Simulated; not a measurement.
Reactions of CH9BOSi2, SMILES `CBO[SiH2][SiH3]`.

Isolated molecules relaxed with PBE0-D4/def2-TZVP; ΔE leaves out vibrations. CCSD(T)/CBS adds triple-zeta CCSD(T) − MP2 to the extrapolated MP2 energy (def2 sets, frozen cores). This one scheme is used for every species. def2 core potentials past Kr. For Te outer-core shells are correlated without core-valence functions, which leaves a few kJ/mol of doubt a bond. Each species was taken in one conformer, which may not be the lowest.

(1) Order these by ΔE at CCSD(T)/CBS, lowest first. (Estimate.)
A. `CBO[SiH2][SiH3]` + `C=CCC#CC` → `CBCC#CC` + `C=CO[SiH2][SiH3]`
B. `CBO[SiH2][SiH3]` → `COB[SiH2][SiH3]`
C. `CBO[SiH2][SiH3]` + `[SiH3]S` → `CBS[SiH3]` + `O[SiH2][SiH3]`
D. `CBO[SiH2][SiH3]` + CH₃OH → `CO[SiH2][SiH3]` + `CBO`
E. `CBO[SiH2][SiH3]` → `B[SiH2]OC[SiH3]`
F. `CBO[SiH2][SiH3]` + H₂Te → `CB[TeH]` + `O[SiH2][SiH3]`
G. `CBO[SiH2][SiH3]` + H–F → `F[SiH2][SiH3]` + `CBO`
H. `CBO[SiH2][SiH3]` → `BOC([SiH3])[SiH3]`

Largest T1 diagnostic: 0.015, for `COB[SiH2][SiH3]`.

Answers

(1) G (-10.7 kcal/mol), D (-2.3 kcal/mol), C (+11.3 kcal/mol), F (+14.4 kcal/mol), A (+39.6 kcal/mol), B (+45.0 kcal/mol), H (+48.7 kcal/mol), E (+67.7 kcal/mol).

Wall times of runs on species here (2 to 15 atoms): PBE0-D4/def2-TZVP relaxation (17 runs), 0.76 s to 3.9 min each; PBE0-D4/def2-TZVP vibrational analysis (13 runs), 1.2 s to 4.1 min each. They ran on 2 to 4 threads of various AMD EPYC, Arm Neoverse and Intel Xeon processors (where recorded). Some hosts were shared with other jobs. The program was a development build.
